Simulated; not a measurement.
Input (B3LYP-D3(BJ)/def2-TZVP):

Input:
```yaml
crystal:
  periodic: [false, false, false]
  atoms:
    - {symbol: W, position_ang: [-0.49340734, -0.47249130, -0.69233559]}
    - {symbol: F, position_ang: [0.55696138, 0.43742626, 0.67384360]}
basis:
  gaussian:
    orbitals: def2-TZVP
hamiltonian:
  xc: b3lyp
  dispersion: d3bj
magnetization: {spin_polarized: true, initial_magnetization: 3}
relax: {f_tol: 0.002, max_steps: 150}
```

Output:

```
Functional definition: B3LYP
integrals: 0.01 GiB planned
549 factors; their error is unknown
mean field: 0.20 GiB planned
mean field evaluation 1: about -4539.2808 eV, gradient 2.5e1 eV
mean field evaluation 2: about -4512.2721 eV, gradient 9.6e1 eV
mean field evaluation 4: about -4541.3997 eV, gradient 3.6e0 eV
mean field evaluation 8: about -4541.4802 eV, gradient 7.4e-2 eV
mean field evaluation 16: about -4541.4944 eV, gradient 3.0e-4 eV
mean field evaluation 32: about -4541.5444 eV, gradient 1.0e-3 eV
mean field evaluation 64: about -4540.8356 eV, gradient 3.2e0 eV
mean field -4541.54442617 eV, -166.8986792922 hartree, gradient 5.0e-6 eV, S^2 4.181374; 11 other end points of the search recorded, 0 dependent functions left out
the calculation of the forces begins
reference -4541.54460579 eV, -166.8986858933 hartree; 13, 10 occupied and 58, 61 virtual orbitals, 549 factors
relax step   1: F+E_penalty+E_count = -4541.57354521 eV  Δ(F+E_penalty+E_count) = +0.000e0 eV  max|allowed force component| = 1.609e0 eV/Å  Δτ_max = 0.0000 Å  (229 SCF iters, accepted)
these checks for a lower state are left out or cut short: starts, cluster_reference, orbital_swaps, neighbouring_geometries, increment
integrals: 0.01 GiB planned
549 factors; their error is unknown
mean field: 0.20 GiB planned
mean field -4541.68209448 eV, -166.9037385095 hartree, gradient 7.9e-6 eV, S^2 3.993502; 0 other end points of the search recorded, 0 dependent functions left out
the calculation of the forces begins
reference -4541.68227244 eV, -166.9037450494 hartree; 13, 10 occupied and 58, 61 virtual orbitals, 549 factors
relax step   2: F+E_penalty+E_count = -4541.71116909 eV  Δ(F+E_penalty+E_count) = -1.376e-1 eV  max|allowed force component| = 3.933e-1 eV/Å  Δτ_max = 0.0459 Å  (71 SCF iters, accepted)
these checks for a lower state are left out or cut short: starts, cluster_reference, orbital_swaps, neighbouring_geometries, increment
integrals: 0.01 GiB planned
549 factors; their error is unknown
mean field: 0.20 GiB planned
mean field evaluation 96: about -4541.6883 eV, gradient 2.9e-5 eV
mean field -4541.68832209 eV, -166.9039673700 hartree, gradient 3.1e-7 eV, S^2 3.925065; 0 other end points of the search recorded, 0 dependent functions left out
the calculation of the forces begins
reference -4541.68849985 eV, -166.9039739023 hartree; 13, 10 occupied and 58, 61 virtual orbitals, 549 factors
relax step   3: F+E_penalty+E_count = -4541.71739572 eV  Δ(F+E_penalty+E_count) = -6.227e-3 eV  max|allowed force component| = 5.627e-2 eV/Å  Δτ_max = 0.0126 Å  (109 SCF iters, accepted)
these checks for a lower state are left out or cut short: starts, cluster_reference, orbital_swaps, neighbouring_geometries, increment
integrals: 0.01 GiB planned
549 factors; their error is unknown
mean field: 0.20 GiB planned
mean field -4541.68844115 eV, -166.9039717453 hartree, gradient 3.7e-6 eV, S^2 3.934199; 0 other end points of the search recorded, 0 dependent functions left out
the calculation of the forces begins
reference -4541.68861893 eV, -166.9039782784 hartree; 13, 10 occupied and 58, 61 virtual orbitals, 549 factors
relax step   4: F+E_penalty+E_count = -4541.71751474 eV  Δ(F+E_penalty+E_count) = -1.190e-4 eV  max|allowed force component| = 3.647e-3 eV/Å  Δτ_max = 0.0016 Å  (62 SCF iters, accepted)
these checks for a lower state are left out or cut short: starts, cluster_reference, orbital_swaps, neighbouring_geometries, increment
integrals: 0.01 GiB planned
549 factors; their error is unknown
mean field: 0.20 GiB planned
mean field evaluation 128: about -4541.6884 eV, gradient 1.2e-5 eV
mean field -4541.68844166 eV, -166.9039717639 hartree, gradient 4.5e-7 eV, S^2 3.933659; 0 other end points of the search recorded, 0 dependent functions left out
the calculation of the forces begins
reference -4541.68861943 eV, -166.9039782970 hartree; 13, 10 occupied and 58, 61 virtual orbitals, 549 factors
relax step   5: F+E_penalty+E_count = -4541.71751525 eV  Δ(F+E_penalty+E_count) = -5.069e-7 eV  max|allowed force component| = 1.073e-4 eV/Å  Δτ_max = 0.0001 Å  (86 SCF iters, accepted)
integrals: 0.01 GiB planned
549 factors; their error is unknown
mean field: 0.20 GiB planned
mean field evaluation 160: about -4541.6833 eV, gradient 3.6e-6 eV
mean field -4541.68844166 eV, -166.9039717639 hartree, gradient 4.5e-7 eV, S^2 3.933659; 8 other end points of the search recorded, 0 dependent functions left out
the calculation of the forces begins
reference -4541.68861943 eV, -166.9039782970 hartree; 13, 10 occupied and 58, 61 virtual orbitals, 549 factors
Total energy: -4541.71769302 eV, -166.9050467317 hartree
Atom 0 at    -0.462686    -0.445878    -0.652378 Å, force     0.000083     0.000071     0.000107 eV/Å
Atom 1 at     0.526240     0.410813     0.633886 Å, force    -0.000083    -0.000071    -0.000107 eV/Å
Dipole moment:    -0.194913    -0.206942    -0.253517 e Å
```

The spin state was set by rule; other spins were not relaxed.

The determinant is spin-contaminated: <S^2> is 3.93 against 3.75 for a pure state.
